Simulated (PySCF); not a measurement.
Screening by computed properties: pick the candidate that meets the target.

Each SMILES stands for a single optimised conformer of the isolated species (atoms past krypton carry core potentials, spin–orbit coupling is left out); the electronic structure was computed with PySCF and density fitting.

The conformers computed, where there is a choice (atom-mapped SMILES and torsion angles):
- `[SiH3:1]/[CH:2]=[CH:3]/[SiH2:4][CH2:5][Cl:6]`: C2–C3–Si4–C5 122°, C3–Si4–C5–Cl6 59°
- `[CH2:1]=[CH:2][C:3]([F:4])([CH2:5][F:6])[CH2:7][F:8]`: C1–C2–C3–F4 -8°, C2–C3–C5–F6 -60°, C2–C3–C7–F8 173°

Question: Wanted: HOMO energy between -7.8 eV and -7 eV (B3LYP/def2-SVPD) and lowest singlet excitation above 5 eV (TDDFT B3LYP/def2-SVPD), at PBE0-D3(BJ)/def2-SVP geometries. Which candidate meets both?
A. `[CH3][Sn]([CH3])([CH3])[NH2]`
B. `[SiH3]/C=C/[SiH2]CCl`
C. `C=CC(F)(CF)CF`
D. `[Cl][Zr+]1234([Cl])([Cl])<-[cH]5[cH]->1[cH]->2[n-]->3[cH]->45`

Answer: B. Computed values:
```csv
species,HOMO energy,lowest singlet excitation
[Cl][Zr+]1234([Cl])([Cl])<-[cH]5[cH]->1[cH]->2[n-]->3[cH]->45,-8.11 eV,4.37 eV
C=CC(F)(CF)CF,-7.92 eV,7.12 eV
[SiH3]/C=C/[SiH2]CCl,-7.74 eV,5.61 eV
[CH3][Sn]([CH3])([CH3])[NH2],-6.56 eV,5.39 eV
```

Question: Wanted: static isotropic polarisability above 100 au (B3LYP/def2-SVPD) and HOMO–LUMO gap above 6 eV (B3LYP/def2-SVPD), at PBE0-D3(BJ)/def2-SVP geometries. Which candidate meets both?
A. `[Cl][Zr+]1234([Cl])([Cl])<-[cH]5[cH]->1[cH]->2[n-]->3[cH]->45`
B. `[CH3][Sn]([CH3])([CH3])[NH2]`
C. `[SiH3]/C=C/[SiH2]CCl`
D. `C=CC(F)(CF)CF`

Answer: C. Computed values:
| species | static isotropic polarisability | HOMO–LUMO gap |
| --- | --- | --- |
| C=CC(F)(CF)CF | 64.4 au | 7.20 eV |
| [CH3][Sn]([CH3])([CH3])[NH2] | 89.0 au | 6.26 eV |
| [SiH3]/C=C/[SiH2]CCl | 110.4 au | 6.44 eV |
| [Cl][Zr+]1234([Cl])([Cl])<-[cH]5[cH]->1[cH]->2[n-]->3[cH]->45 | 127.9 au | 5.37 eV |

Cost: 4 timed runs behind this (TDDFT B3LYP/def2-SVPD; inputs of 13 to 16 atoms) needed 73 s to 17 min of wall time each, on one thread of Intel Xeon at 2.5 GHz (where recorded). Some hosts were shared with other jobs.
